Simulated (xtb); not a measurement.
xtb input (GFN2-xTB):

```bash
xtb mol.xyz --gfn 2 --ohess tight --chrg 0 --uhf 2
```
mol.xyz:
```
2

Br     0.67639209    -0.00516539     0.03207899
H     -0.66666002     0.01749242    -0.00911968
```

Output:

```
-----------------------------------------------------------
     |                   =====================                   |
     |                           x T B                           |
     |                   =====================                   |
     |                         S. Grimme                         |
     |          Mulliken Center for Theoretical Chemistry        |
     |                    University of Bonn                     |
      -----------------------------------------------------------

   xtb is free software: you can redistribute it and/or modify it under
   the terms of the GNU Lesser General Public License as published by
   the Free Software Foundation, either version 3 of the License, or
   (at your option) any later version.

   xtb is distributed in the hope that it will be useful,
   but WITHOUT ANY WARRANTY; without even the implied warranty of
   MERCHANTABILITY or FITNESS FOR A PARTICULAR PURPOSE.  See the
   GNU Lesser General Public License for more details.

   Cite this work as:
   * C. Bannwarth, E. Caldeweyher, S. Ehlert, A. Hansen, P. Pracht,
     J. Seibert, S. Spicher, S. Grimme, WIREs Comput. Mol. Sci., 2020, 11,
     e01493. DOI: 10.1002/wcms.1493

   for GFN2-xTB:
   * C. Bannwarth, S. Ehlert and S. Grimme., J. Chem. Theory Comput., 2019,
     15, 1652-1671. DOI: 10.1021/acs.jctc.8b01176
   for GFN1-xTB:
   * S. Grimme, C. Bannwarth, P. Shushkov, J. Chem. Theory Comput., 2017,
     13, 1989-2009. DOI: 10.1021/acs.jctc.7b00118
   for GFN0-xTB:
   * P. Pracht, E. Caldeweyher, S. Ehlert, S. Grimme, ChemRxiv, 2019, preprint.
     DOI: 10.26434/chemrxiv.8326202.v1
   for GFN-FF:
   * S. Spicher and S. Grimme, Angew. Chem. Int. Ed., 2020, 59, 15665-15673.
     DOI: 10.1002/anie.202004239

   for ALPB and GBSA implicit solvation:
   * S. Ehlert, M. Stahn, S. Spicher, S. Grimme, J. Chem. Theory Comput.,
     2021, 17, 4250-4261. DOI: 10.1021/acs.jctc.1c00471

   for ddCOSMO and CPCM-X implicit solvation:
   * M. Stahn, S. Ehlert, S. Grimme, J. Phys. Chem. A,
     2023, XX, XXXX-XXXX. DOI: 10.1021/acs.jpca.3c04382

   for DFT-D4:
   * E. Caldeweyher, C. Bannwarth and S. Grimme, J. Chem. Phys., 2017,
     147, 034112. DOI: 10.1063/1.4993215
   * E. Caldeweyher, S. Ehlert, A. Hansen, H. Neugebauer, S. Spicher,
     C. Bannwarth and S. Grimme, J. Chem. Phys., 2019, 150, 154122.
     DOI: 10.1063/1.5090222
   * E. Caldeweyher, J.-M. Mewes, S. Ehlert and S. Grimme, Phys. Chem. Chem. Phys.
     2020, 22, 8499-8512. DOI: 10.1039/D0CP00502A

   for sTDA-xTB:
   * S. Grimme and C. Bannwarth, J. Chem. Phys., 2016, 145, 054103.
     DOI: 10.1063/1.4959605

   in the mass-spec context:
   * V. Asgeirsson, C. Bauer and S. Grimme, Chem. Sci., 2017, 8, 4879.
[...]

Wiberg/Mayer (AO) data.
largest (>0.10) Wiberg bond orders for each atom

 ---------------------------------------------------------------------------
     #   Z sym  total        # sym  WBO       # sym  WBO       # sym  WBO
 ---------------------------------------------------------------------------
     1  35 Br   0.028
     2   1 H    0.028
 ---------------------------------------------------------------------------

molecular dipole:
                 x           y           z       tot (Debye)
 q only:        0.045      -0.001       0.001
   full:        0.046      -0.001       0.001       0.116
molecular quadrupole (traceless):
                xx          xy          yy          xz          yz          zz
 q only:        0.001       0.001      -0.000       0.001      -0.000      -0.000
  q+dip:        0.067      -0.001      -0.034       0.005      -0.000      -0.033
   full:        0.004       0.001      -0.002       0.002      -0.000      -0.002

           -------------------------------------------------
          |                Geometry Summary                 |
           -------------------------------------------------

      molecular mass/u    :       80.9114685
   center of mass at/Å    :        1.4739147      -0.0186275       0.0565382
  moments of inertia/u·Å² :       -0.8382888E-15   0.9048360E+01   0.9048360E+01
Molecule has the following symmetry elements: (Cinf) (sigma)
It seems to be the Cinfv point group
rotational constants/cm⁻¹ :       -0.2010958E+17   0.1863059E+01   0.1863059E+01

           -------------------------------------------------
          |               Frequency Printout                |
           -------------------------------------------------
 vibrational frequencies (cm⁻¹)
eigval :        0.00     0.00     0.00     0.00     0.00   183.92
 reduced masses (amu)
   1:  1.99   2:  1.99   3: 78.92   4: 78.92   5: 78.92   6:  1.99
 IR intensities (km·mol⁻¹)
   1:  0.06   2:  0.06   3:  0.00   4:  0.00   5:  0.00   6:  6.71
 Raman intensities (Ä⁴*amu⁻¹)
   1:  0.00   2:  0.00   3:  0.00   4:  0.00   5:  0.00   6:  0.00
 output can be read by thermo (or use thermo option).
 writing <g98.out> molden fake output.
 recommended (thermochemical) frequency scaling factor: 1.0
           -------------------------------------------------
          |             Thermodynamic Functions             |
           -------------------------------------------------

cin symmetry found (for desy threshold:  0.10E+00) used in thermo

          ...................................................
          :                      SETUP                      :
          :.................................................:
          :  # frequencies                           1      :
          :  # imaginary freq.                       0      :
          :  linear?                              true      :
          :  only rotor calc.                    false      :
          :  symmetry                              cin      :
          :  rotational number                       1      :
          :  scaling factor                  1.0000000      :
          :  rotor cutoff                   50.0000000 cm⁻¹ :
          :  imag. cutoff                  -20.0000000 cm⁻¹ :
          :.................................................:

    mode    ω/cm⁻¹     T·S(HO)/kcal·mol⁻¹    T·S(FR)/kcal·mol⁻¹   T·S(vib)
   ------------------------------------------------------------------------
       1    183.92    -0.68225 ( 99.46%)    -0.66624 (  0.54%)    -0.68216
   ------------------------------------------------------------------------

   temp. (K)  partition function   enthalpy   heat capacity  entropy
                                   cal/mol     cal/K/mol   cal/K/mol   J/K/mol
 298.15  VIB   1.70                  367.962      1.857      2.288
         ROT   111.                  592.502      1.987     11.350
         INT   189.                  960.464      3.844     13.638
         TR   0.704E+27             1481.254      4.968     39.069
         TOT                        2441.7176     8.8125    52.7073   220.5275

       T/K    H(0)-H(T)+PV         H(T)/Eh          T*S/Eh         G(T)/Eh
   ------------------------------------------------------------------------
    298.15    0.389112E-02    0.431012E-02    0.250430E-01   -0.207328E-01
   ------------------------------------------------------------------------

         :::::::::::::::::::::::::::::::::::::::::::::::::::::
         ::                  THERMODYNAMIC                  ::
         :::::::::::::::::::::::::::::::::::::::::::::::::::::
         :: total free energy          -4.463144465009 Eh   ::
         ::.................................................::
         :: total energy               -4.442411629326 Eh   ::
         :: zero point energy           0.000418996007 Eh   ::
         :: G(RRHO) w/o ZPVE           -0.021151831690 Eh   ::
         :: G(RRHO) contrib.           -0.020732835683 Eh   ::
         :::::::::::::::::::::::::::::::::::::::::::::::::::::

optimized geometry written to: xtbopt.xyz

           -------------------------------------------------
          | TOTAL ENERGY               -4.442411629326 Eh   |
          | TOTAL ENTHALPY             -4.438101508720 Eh   |
          | TOTAL FREE ENERGY          -4.463144465009 Eh   |
          | GRADIENT NORM               0.000034778022 Eh/α |
          | HOMO-LUMO GAP              10.603814280523 eV   |
           -------------------------------------------------
Note: The following floating-point exceptions are signalling: IEEE_UNDERFLOW_FLAG IEEE_DENORMAL
normal termination of xtb

------------------------------------------------------------------------
------------------------------------------------------------------------
 total:
 SCF:
 ANC optimizer:
 analytical hessian:
```
